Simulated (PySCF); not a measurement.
Members of one series of related molecules.

All values: PBE0/pcSseg-1 (PySCF) at GFN2-xTB geometries, gas phase, one conformer each.

(1) Rank by the highest IAO charge on any atom, lowest value first.
A. `C[C@@H]1C=C(Cl)C[SiH2]1`
B. `CCO[C@]1(C)C=C(Cl)C[SiH2]1`
C. `CC(=S)[C@]1(C)C=C(Cl)C[SiH2]1`
D. `C[C@]1(CN)C=C(Cl)C[SiH2]1`

(2) Rank by dipole moment, lowest first.
A. `[CH3:1][C@:2]1([NH:3][SiH3:4])[CH:5]=[C:6]([Cl:7])[CH2:8][SiH2:9]1` with C1–C2–N3–Si4 -34°
B. `[CH3:1][C:2](=[S:3])[C@:4]1([CH3:5])[CH:6]=[C:7]([Cl:8])[CH2:9][SiH2:10]1` with C1–C2–C4–C5 155°
C. `[CH3:1][CH2:2][O:3][C@:4]1([CH3:5])[CH:6]=[C:7]([Cl:8])[CH2:9][SiH2:10]1` with C1–C2–O3–C4 -160°, C2–O3–C4–C5 -60°
D. `[CH3:1][C@@:2]1([CH2:3][SiH3:4])[CH:5]=[C:6]([Cl:7])[CH2:8][SiH2:9]1` with C1–C2–C3–Si4 167°
E. `[CH2:1]=[N:2][C@:3]1([CH3:4])[CH:5]=[C:6]([Cl:7])[CH2:8][SiH2:9]1` with C1–N2–C3–C4 142°, N2–C3–C5–C6 -108°, C5–C6–C8–Si9 -5°, C6–C8–Si9–C3 8°, N2–C3–Si9–C8 113°

(3) Rank by the lowest IAO charge on any atom, highest value first.
A. `C[C@]1(N[SiH3])C=C(Cl)C[SiH2]1`
B. `C1=C(Cl)C[SiH2][C@]1(CN)C`
C. `C[C@@]1(C[SiH3])C=C(Cl)C[SiH2]1`

Answers

(1) B (+0.714 e), D (+0.729 e), A (+0.752 e), C (+0.771 e).

(2) E (0.85 D), A (1.41 D), D (1.98 D), B (2.18 D), C (2.65 D).

(3) C (-0.550 e), B (-0.575 e), A (-0.669 e).

All values together:

```tsv
SMILES	change	formula	μ (D)	HOMO (eV)	LUMO (eV)	lowest IAO charge (e)	highest IAO charge (e)	lowest Hirshfeld charge (e)	highest Hirshfeld charge (e)
C[C@@H]1C=C(Cl)C[SiH2]1	parent	C5H9ClSi	1.92	-7.00	0.22	-0.551 (C)	+0.752 (Si)	-0.169 (C)	+0.358 (Si)
C[C@@]1(C[SiH3])C=C(Cl)C[SiH2]1	H on C replaced by CH2SiH3	C6H13ClSi2	1.98	-7.10	0.08	-0.550 (C)	+0.739 (Si)	-0.169 (C)	+0.349 (Si)
C[C@]1(N[SiH3])C=C(Cl)C[SiH2]1	H on C replaced by NHSiH3	C5H12ClNSi2	1.41	-6.57	0.10	-0.669 (N)	+0.746 (Si)	-0.240 (N)	+0.351 (Si)
C=N[C@]1(C)C=C(Cl)C[SiH2]1	H on C replaced by N=CH2	C6H10ClNSi	0.85	-7.09	-0.34	-0.552 (C)	+0.767 (Si)	-0.168 (C)	+0.358 (Si)
CC(=S)[C@]1(C)C=C(Cl)C[SiH2]1	H on C replaced by C(S)CH3	C7H11ClSSi	2.18	-6.19	-1.89	-0.553 (C)	+0.771 (Si)	-0.167 (C)	+0.370 (Si)
C[C@]1(CN)C=C(Cl)C[SiH2]1	H on C replaced by CH2NH2	C6H12ClNSi	2.04	-6.90	0.15	-0.575 (N)	+0.729 (Si)	-0.227 (N)	+0.349 (Si)
CCO[C@]1(C)C=C(Cl)C[SiH2]1	H on C replaced by OC2H5	C7H13ClOSi	2.65	-6.96	0.10	-0.546 (C)	+0.714 (Si)	-0.168 (C)	+0.336 (Si)
C[C@@]1(Cl)C=C(Cl)C[SiH2]1	H on C replaced by Cl	C5H8Cl2Si	2.28	-7.33	-0.57	-0.553 (C)	+0.768 (Si)	-0.167 (C)	+0.349 (Si)
```

Conformers: `[CH3:1][C@@:2]1([CH2:3][SiH3:4])[CH:5]=[C:6]([Cl:7])[CH2:8][SiH2:9]1` with C1–C2–C3–Si4 167°; `[CH3:1][C@:2]1([NH:3][SiH3:4])[CH:5]=[C:6]([Cl:7])[CH2:8][SiH2:9]1` with C1–C2–N3–Si4 -34°; `[CH2:1]=[N:2][C@:3]1([CH3:4])[CH:5]=[C:6]([Cl:7])[CH2:8][SiH2:9]1` with C1–N2–C3–C4 142°, N2–C3–C5–C6 -108°, C5–C6–C8–Si9 -5°, C6–C8–Si9–C3 8°, N2–C3–Si9–C8 113°; `[CH3:1][C:2](=[S:3])[C@:4]1([CH3:5])[CH:6]=[C:7]([Cl:8])[CH2:9][SiH2:10]1` with C1–C2–C4–C5 155°; `[CH3:1][C@:2]1([CH2:3][NH2:4])[CH:5]=[C:6]([Cl:7])[CH2:8][SiH2:9]1` with C1–C2–C3–N4 59°, C2–C3–N4–H 62° and 180°; `[CH3:1][CH2:2][O:3][C@:4]1([CH3:5])[CH:6]=[C:7]([Cl:8])[CH2:9][SiH2:10]1` with C1–C2–O3–C4 -160°, C2–O3–C4–C5 -60°; `[CH3:1][C@@:2]1([Cl:3])[CH:4]=[C:5]([Cl:6])[CH2:7][SiH2:8]1` with C1–C2–C4–C5 137°, C4–C5–C7–Si8 -6°, C5–C7–Si8–C2 9°, C1–C2–Si8–C7 -136°.

**Question.** Give the shifts from the parent, `C[C@@H]1C=C(Cl)C[SiH2]1`.

**Answer.** 
```tsv
SMILES	change in μ (D)	change in HOMO (eV)	change in LUMO (eV)
C[C@@]1(C[SiH3])C=C(Cl)C[SiH2]1	+0.06	-0.10	-0.14
C[C@]1(N[SiH3])C=C(Cl)C[SiH2]1	-0.51	+0.43	-0.12
C=N[C@]1(C)C=C(Cl)C[SiH2]1	-1.07	-0.09	-0.56
CC(=S)[C@]1(C)C=C(Cl)C[SiH2]1	+0.26	+0.81	-2.11
C[C@]1(CN)C=C(Cl)C[SiH2]1	+0.12	+0.10	-0.07
CCO[C@]1(C)C=C(Cl)C[SiH2]1	+0.73	+0.04	-0.12
C[C@@]1(Cl)C=C(Cl)C[SiH2]1	+0.36	-0.33	-0.79
```

Run times: 8 timed runs behind this (PBE0/pcSseg-1 NMR shielding; inputs of 16 to 23 atoms) needed 23 to 84 s of wall time each (median 62 s), on one thread of Arm Neoverse V1 or Arm Neoverse V2. The hosts were shared with other jobs.
